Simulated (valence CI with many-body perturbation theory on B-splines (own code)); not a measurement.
## Db LXXV: fill in the table

Computed by valence CI with perturbative core correlation (CI+MBPT): three valence electrons over a frozen Dirac-Fock core [Ar] 3d10, radial functions for each j: 11 s, 11 p, 9 d, 7 f, 5 g, 2 h, 1 i, with the one-electron correlation potential Σ1, the two-electron term Σ2, the three-electron term Σ3, Breit, model QED; selected CI, second order for the rest (own B-spline code, finite nucleus).

The last digits are not significant, and no measured levels were compared; by estimate large intervals hold to a few tenths of a per cent, small ones and those within an open d or f shell to about a per cent.

```tsv
Level	E (Ry)
(4s^2 4p1/2) J=1/2	0.000
(4s 4p1/2^2) J=1/2	13.929
(4s^2 4p3/2) J=3/2	?
(4s 4p1/2 4p3/2) J=3/2 [a]	60.692
(4s 4p1/2 4p3/2) J=5/2	61.778
(4s 4p1/2 4p3/2) J=3/2 [b]	63.126
(4s 4p1/2 4p3/2) J=1/2	63.344
(4s^2 4d3/2) J=3/2	?
(4p1/2^2 4p3/2) J=3/2	76.976
(4s^2 4d5/2) J=5/2	?
(4s 4p1/2 4d3/2) J=3/2 [a]	80.214
(4s 4p1/2 4d3/2) J=5/2	81.268
(4s 4p1/2 4d3/2) J=1/2	?
(4s 4p1/2 4d3/2) J=3/2 [b]	83.175
(4s 4p1/2 4d5/2) J=5/2 [a]	?
(4s 4p1/2 4d5/2) J=7/2	91.280
(4s 4p1/2 4d5/2) J=5/2 [b]	91.977
(4s 4p1/2 4d5/2) J=3/2	92.154
(4p1/2^2 4d3/2) J=3/2	?
(4s^2 4f5/2) J=5/2	98.788
```

Levels are named by their leading jj configuration (3d3/2^4 stands for four electrons in 3d with j = 3/2), which in mixed levels can hold well under half, so a name can repeat and another be missing. Letters in brackets count levels of one name in rising energy.

The levels stand in rising order. What does the calculation give for the missing energies?

(4s^2 4p3/2) J=3/2 48.543; (4s^2 4d3/2) J=3/2 69.122; (4s^2 4d5/2) J=5/2 78.134; (4s 4p1/2 4d3/2) J=1/2 82.840; (4s 4p1/2 4d5/2) J=5/2 [a] 90.416; (4p1/2^2 4d3/2) J=3/2 96.118.

Time and hardware: the run behind this took 94 s on one thread of Arm Neoverse V2. The host was shared with other jobs, which can slow a run.
